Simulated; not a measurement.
Species: Yb III. Configuration: [Kr] 4d10 4f14 5p6 6s2 (not the ground configuration).

Calculated with a radial shooting solver on a logarithmic mesh with Libxc functionals: non-relativistic Kohn-Sham, r2SCAN, spin-unpolarised, spherical densities, point nucleus; meta-GGA in the generalised Kohn-Sham scheme; relativity is left out, which matters for an element this heavy.

Energy parts (eV):
part                      energy
total                 -364396.61
kinetic                364296.54
electron-nucleus      -865981.29
Hartree                144882.97
exchange-correlation    -7594.83

Orbitals (lengths in bohr, moments of r in powers of bohr):
orbital  occ.  eigenvalue (eV)      <r^4>
1s          2        -56858.49  9.915e-07
2s          2        -9266.007  0.0001637
2p          6        -8853.541  0.0001036
3s          2        -2098.561   0.005825
3p          6        -1910.326   0.005256
3d         10        -1560.471   0.003661
4s          2        -426.9676     0.1424
4p          6        -349.7368     0.1610
4d         10        -210.6598     0.2208
4f         14         -35.6032      1.155
5p          6         -51.9269      8.073
6s          2         -18.2155      176.3

The highest occupied level is 6s at -18.216 eV. Summed over all electrons, <r^2> = 52.67 bohr^2, which gives a Langevin (diamagnetic) susceptibility term of -41.7 x 10^-6 cm^3/mol. The electron density at the nucleus is 2.448e+05 e/bohr^3. The density falls to 0.001 e/bohr^3 at r = 4.56 bohr.

Time and hardware: the calculation behind this took 0.16 s of wall time on one thread (processor not recorded).
